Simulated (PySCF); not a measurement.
Level of theory: ωB97X-D3(BJ)/def2-TZVP // PBE0-D3(BJ)/def2-TZVP run with PySCF. Isolated molecules, 0 K electronic values unless said otherwise. One relaxed conformer stands for a flexible species; it need not be the lowest. Delta-SCF ions had no search for a lower state. 

Reference species (SMILES): `C/[SiH]=[SiH]\[SiH3]` (neutral, multiplicity 1).

- HOMO = -7.75 eV
- vertical ionisation energy (Delta-SCF) = 7.49 eV

Changed species: `C[SiH2][SiH]=[SiH2]` (C–Si–Si–Si torsion 105°).

Question: Give the shifts of the HOMO and vertical ionisation energy (Delta-SCF).

Answer: the HOMO falls by 0.16 eV, to -7.91 eV; the vertical ionisation energy (Delta-SCF) increases by 0.19 eV, to 7.68 eV.
